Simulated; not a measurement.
Correcting a cheap level on N-containing molecules

The vertical ionisation energy (cation less neutral) in eV of 8 N-containing molecules: x at B2PLYP/def2-TZVPP, y at CCSD(T)/def2-TZVPP. Shapes, held fixed at every level: PBE0-D4/def2-TZVP. Flexible molecules stand in one conformer, not always the lowest. Programs: an electronic-structure code.

| molecule | x (eV) | y (eV) |
| --- | --- | --- |
| C4H12N2 (tert-butylhydrazine) | 8.83 | 8.91 |
| C4H12N2 (1,2-diamino-2-methylpropane) | 8.93 | ? |
| C3H4N2 (imidazole) | 8.96 | 8.97 |
| C2H5NO (acetamide) | 9.83 | 9.83 |
| C6H7N (2-cyclopentene-1-carbonitrile) | 9.89 | 10.08 |
| C2H6BN (SMILES [BH3-][N+]#CC) | 10.13 | 10.29 |
| B3N3H6 (borazine) | 10.24 | 10.33 |
| C5H9NO (2-methoxyisobutyronitrile) | 10.45 | 10.53 |

Fit y = c + s·x to the known rows and predict y for C4H12N2 (1,2-diamino-2-methylpropane).


1. Means of the 7 rows: x = 9.7614, y = 9.849.
2. Σ(Δx)² = 2.3701, Σ(Δx·Δy) = 2.4691, so the slope is 2.4691/2.3701 = 1.0418.
3. Intercept: 9.849 − (1.0418) × 9.7614 = -0.320. The largest residual of the fit is 0.097.
4. C4H12N2 (1,2-diamino-2-methylpropane): -0.320 + 1.0418 × 8.93 = 8.98 eV.

CCSD(T)/def2-TZVPP gives 9.03 eV, so the prediction is off by -0.05 eV, within the largest residual. Uncorrected, B2PLYP/def2-TZVPP misses it by -0.10 eV, and the other rows by 0.09 on average. The line removes about 50 % of this miss. Left out in turn, the other rows are missed by 0.07 eV on average, hardly better than no correction. Cations run unrestricted.

Timing: 16 timed runs behind this (inputs of 9 to 18 atoms) took 2.6 to 52 s of wall time each (median 12 s), on 2 to 4 threads of various AMD EPYC, Arm Neoverse and Intel Xeon processors (where recorded), plus one NVIDIA H100 GPU for 8 of the runs. Launch command of the longest: `dft run in.yaml --threads 4 --pin off --events-out ev --progress --plain --max-ram 10444MiB`. Some hosts and some GPUs were shared, and the program was a development build.
